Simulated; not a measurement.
Reaction (substitution at a C–B bond): `BB(C)C` + `[O]=[Mo](=[O])([OH])[F]` → `C[O][Mo](=[O])(=[O])[F]` + `BBC`

Calculated with an electronic-structure code (gas phase, PBE0-D4/def2-TZVP geometries, no zero-point term in ΔE). CBS: MP2 limit from def2 TZ/QZ plus the TZ coupled-cluster correction, frozen cores. Functionals use def2-TZVPP. B3LYP here is the variant with VWN-RPA as its local correlation; programs differ in this. def2 core potentials past Kr. For Mo outer-core shells are correlated without core-valence functions, which leaves a few kJ/mol of doubt a bond. One conformer a species, not always the lowest.

(1) Is it downhill or uphill in electronic energy at CCSD(T)/CBS, and by how much? (Estimate.)

(2) What do these levels give: B97M-V, r2SCAN0-D4, CAM-B3LYP-D4, ωB97M-V, B3LYP, r2SCANh, r2SCAN0, RPA@PBE/def2-TZVPP, HF/def2-SVP, HF/def2-TZVPP, CCSD/def2-TZVPP, SCS-MP2/def2-QZVPP? (An estimate is asked.)

Largest T1 diagnostic among the species: 0.025, so the coupled-cluster value is less sure than usual.

## Answers

(1) The calculation gave: Uphill: ΔE = +0.91 eV.

(2) The calculation gave: B97M-V 0.90, r2SCAN0-D4 0.92, CAM-B3LYP-D4 0.83, ωB97M-V 0.92, B3LYP 0.81, r2SCANh 0.91, r2SCAN0 0.92, RPA@PBE/def2-TZVPP 0.81, HF/def2-SVP 0.66, HF/def2-TZVPP 0.76, CCSD/def2-TZVPP 0.88, SCS-MP2/def2-QZVPP 0.88 eV.

At CCSD(T), def2-SVP lies −0.18 eV from the extrapolated value and def2-TZVPP −0.03 eV. From BLYP to BHLYP (50 % exact exchange), in def2-TZVPP and without D4, ΔE moves by +0.05 eV.

Wall-clock times of runs on species here (6 to 12 atoms): PBE0-D4/def2-TZVPP single point (4 runs), 1.8 to 3.7 s each; r2SCAN0-D4/def2-TZVPP single point (4 runs), 2.9 to 6.5 s each; MP2/def2-QZVPP single point (4 runs), 12 to 24 s each; CCSD(T)/def2-TZVPP single point (4 runs), 21 s to 8.4 min each. They ran on 2 to 4 threads of various Arm Neoverse processors. The hosts were shared, and the program was a development build.
